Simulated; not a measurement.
Input (B3LYP-D3(BJ)/def2-TZVP):

Input:
```yaml
crystal:
  periodic: [false, false, false]
  atoms:
    - {symbol: Te, position_ang: [0.04858700, 0.04996890, 0.70656379]}
    - {symbol: Cl, position_ang: [1.04656474, 1.24588258, -1.01826279]}
    - {symbol: Cl, position_ang: [-1.19518381, -1.39872865, -1.14299117]}
basis:
  gaussian:
    orbitals: def2-TZVP
hamiltonian:
  xc: b3lyp
  dispersion: d3bj
magnetization: {spin_polarized: true, initial_magnetization: 2}
phonons: {temperatures: {t_min: 298.15, t_max: 298.15, t_step: 100}}
```

Output:

```
Functional definition: B3LYP
integrals: 0.05 GiB planned
949 factors; their error is unknown
mean field: 0.67 GiB planned
mean field evaluation 1: about -32339.9051 eV, gradient 1.8e1 eV
mean field evaluation 2: about -32309.3854 eV, gradient 6.8e1 eV
mean field evaluation 4: about -32341.8955 eV, gradient 5.6e0 eV
mean field evaluation 8: about -32342.0589 eV, gradient 1.3e-1 eV
mean field evaluation 16: about -32342.2190 eV, gradient 6.9e-4 eV
mean field -32342.21903628 eV, -1188.5546272398 hartree, gradient 3.6e-5 eV, S^2 2.006222; 2 other end points of the search recorded, 0 dependent functions left out
the calculation of the forces begins
reference -32342.21926067 eV, -1188.5546354861 hartree; 30, 28 occupied and 94, 96 virtual orbitals, 949 factors
these checks for a lower state are left out or cut short: stability, starts, cluster_reference, orbital_swaps, neighbouring_geometries, increment
integrals: 0.05 GiB planned
949 factors; their error is unknown
mean field: 0.67 GiB planned
mean field evaluation 32: about -32342.2190 eV, gradient 1.7e-4 eV
mean field -32342.21902072 eV, -1188.5546266680 hartree, gradient 1.3e-6 eV, S^2 2.006216; 0 other end points of the search recorded, 0 dependent functions left out
the calculation of the forces begins
reference -32342.21924511 eV, -1188.5546349141 hartree; 30, 28 occupied and 94, 96 virtual orbitals, 949 factors
these checks for a lower state are left out or cut short: stability, starts, cluster_reference, orbital_swaps, neighbouring_geometries, increment
integrals: 0.05 GiB planned
949 factors; their error is unknown
mean field: 0.67 GiB planned
mean field -32342.21900628 eV, -1188.5546261373 hartree, gradient 1.6e-6 eV, S^2 2.006228; 0 other end points of the search recorded, 0 dependent functions left out
the calculation of the forces begins
reference -32342.21923068 eV, -1188.5546343839 hartree; 30, 28 occupied and 94, 96 virtual orbitals, 949 factors
these checks for a lower state are left out or cut short: stability, starts, cluster_reference, orbital_swaps, neighbouring_geometries, increment
integrals: 0.05 GiB planned
949 factors; their error is unknown
mean field: 0.67 GiB planned
mean field -32342.21903702 eV, -1188.5546272672 hartree, gradient 1.3e-6 eV, S^2 2.006240; 0 other end points of the search recorded, 0 dependent functions left out
the calculation of the forces begins
reference -32342.21926145 eV, -1188.5546355146 hartree; 30, 28 occupied and 94, 96 virtual orbitals, 949 factors
these checks for a lower state are left out or cut short: stability, starts, cluster_reference, orbital_swaps, neighbouring_geometries, increment
integrals: 0.05 GiB planned
949 factors; their error is unknown
mean field: 0.67 GiB planned
mean field -32342.21899809 eV, -1188.5546258364 hartree, gradient 1.1e-6 eV, S^2 2.006205; 0 other end points of the search recorded, 0 dependent functions left out
the calculation of the forces begins
reference -32342.21922246 eV, -1188.5546340817 hartree; 30, 28 occupied and 94, 96 virtual orbitals, 949 factors
these checks for a lower state are left out or cut short: stability, starts, cluster_reference, orbital_swaps, neighbouring_geometries, increment
integrals: 0.05 GiB planned
949 factors; their error is unknown
mean field: 0.67 GiB planned
mean field evaluation 64: about -32342.2191 eV, gradient 1.7e-4 eV
mean field -32342.21909490 eV, -1188.5546293941 hartree, gradient 1.1e-6 eV, S^2 2.006229; 0 other end points of the search recorded, 0 dependent functions left out
the calculation of the forces begins
reference -32342.21931935 eV, -1188.5546376423 hartree; 30, 28 occupied and 94, 96 virtual orbitals, 949 factors
these checks for a lower state are left out or cut short: stability, starts, cluster_reference, orbital_swaps, neighbouring_geometries, increment
integrals: 0.05 GiB planned
949 factors; their error is unknown
mean field: 0.67 GiB planned
mean field -32342.21893435 eV, -1188.5546234938 hartree, gradient 1.1e-6 eV, S^2 2.006215; 0 other end points of the search recorded, 0 dependent functions left out
the calculation of the forces begins
reference -32342.21915869 eV, -1188.5546317382 hartree; 30, 28 occupied and 94, 96 virtual orbitals, 949 factors
these checks for a lower state are left out or cut short: stability, starts, cluster_reference, orbital_swaps, neighbouring_geometries, increment
integrals: 0.05 GiB planned
949 factors; their error is unknown
mean field: 0.67 GiB planned
mean field -32342.21901908 eV, -1188.5546266079 hartree, gradient 1.2e-6 eV, S^2 2.006211; 0 other end points of the search recorded, 0 dependent functions left out
the calculation of the forces begins
reference -32342.21924346 eV, -1188.5546348535 hartree; 30, 28 occupied and 94, 96 virtual orbitals, 949 factors
these checks for a lower state are left out or cut short: stability, starts, cluster_reference, orbital_swaps, neighbouring_geometries, increment
integrals: 0.05 GiB planned
949 factors; their error is unknown
mean field: 0.67 GiB planned
mean field -32342.21903096 eV, -1188.5546270442 hartree, gradient 1.4e-6 eV, S^2 2.006234; 0 other end points of the search recorded, 0 dependent functions left out
the calculation of the forces begins
reference -32342.21925537 eV, -1188.5546352912 hartree; 30, 28 occupied and 94, 96 virtual orbitals, 949 factors
these checks for a lower state are left out or cut short: stability, starts, cluster_reference, orbital_swaps, neighbouring_geometries, increment
integrals: 0.05 GiB planned
949 factors; their error is unknown
mean field: 0.67 GiB planned
mean field evaluation 96: about -32342.2189 eV, gradient 1.6e-4 eV
mean field -32342.21894279 eV, -1188.5546238042 hartree, gradient 1.5e-6 eV, S^2 2.006220; 0 other end points of the search recorded, 0 dependent functions left out
the calculation of the forces begins
reference -32342.21916714 eV, -1188.5546320489 hartree; 30, 28 occupied and 94, 96 virtual orbitals, 949 factors
these checks for a lower state are left out or cut short: stability, starts, cluster_reference, orbital_swaps, neighbouring_geometries, increment
integrals: 0.05 GiB planned
949 factors; their error is unknown
mean field: 0.67 GiB planned
mean field -32342.21911785 eV, -1188.5546302374 hartree, gradient 1.3e-6 eV, S^2 2.006224; 0 other end points of the search recorded, 0 dependent functions left out
the calculation of the forces begins
reference -32342.21934229 eV, -1188.5546384854 hartree; 30, 28 occupied and 94, 96 virtual orbitals, 949 factors
these checks for a lower state are left out or cut short: stability, starts, cluster_reference, orbital_swaps, neighbouring_geometries, increment
integrals: 0.05 GiB planned
949 factors; their error is unknown
mean field: 0.67 GiB planned
mean field -32342.21901833 eV, -1188.5546265801 hartree, gradient 1.1e-6 eV, S^2 2.006216; 0 other end points of the search recorded, 0 dependent functions left out
the calculation of the forces begins
reference -32342.21924271 eV, -1188.5546348260 hartree; 30, 28 occupied and 94, 96 virtual orbitals, 949 factors
these checks for a lower state are left out or cut short: stability, starts, cluster_reference, orbital_swaps, neighbouring_geometries, increment
integrals: 0.05 GiB planned
949 factors; their error is unknown
mean field: 0.67 GiB planned
mean field -32342.21904540 eV, -1188.5546275750 hartree, gradient 1.1e-6 eV, S^2 2.006228; 0 other end points of the search recorded, 0 dependent functions left out
the calculation of the forces begins
reference -32342.21926981 eV, -1188.5546358218 hartree; 30, 28 occupied and 94, 96 virtual orbitals, 949 factors
Total energy: -32342.41886102 eV, -1188.5619706637 hartree
Atom 0 at     0.048587     0.049969     0.706564 Å, force    -0.000420    -0.000507     0.001126 eV/Å
Atom 1 at     1.046565     1.245883    -1.018263 Å, force     0.000647     0.000773    -0.000934 eV/Å
Atom 2 at    -1.195184    -1.398729    -1.142991 Å, force    -0.000227    -0.000266    -0.000192 eV/Å
Dipole moment:     0.243581     0.280505     0.669530 e Å
Vibrations: 69.77 215.25 368.04 cm⁻¹, zero-point energy 0.040485 eV
```
